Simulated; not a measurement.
Method: Dirac Kohn-Sham, LDA (Slater exchange, Perdew-Wang correlation), spin-unpolarised, spherical densities, point nucleus; open shells are shared between the two j in proportion to 2j + 1; computed with a radial shooting solver on a logarithmic mesh with Libxc functionals. Each species is in its NIST ground configuration. Rank Ta+, Bi+, Re+, Ir+, At+, Hg+, Po+, Pt+, Hf+, W+, Os+, Tl+, Pb+, Rn+, Au+ by radius at which the density is 0.001 e/bohr^3 (bohr), largest first.

Answer. Hf+ 4.57, Ta+ 4.38, Po+ 4.35, Bi+ 4.33, At+ 4.32, W+ 4.31, Rn+ 4.28, Re+ 4.23, Pb+ 4.21, Os+ 4.16, Ir+ 4.09, Tl+ 3.95, Hg+ 3.89, Pt+ 3.85, Au+ 3.78.

Time and hardware: 30 timed runs behind this took 0.19 to 0.23 s of wall time each (median 0.21 s), on one thread (processor not recorded).
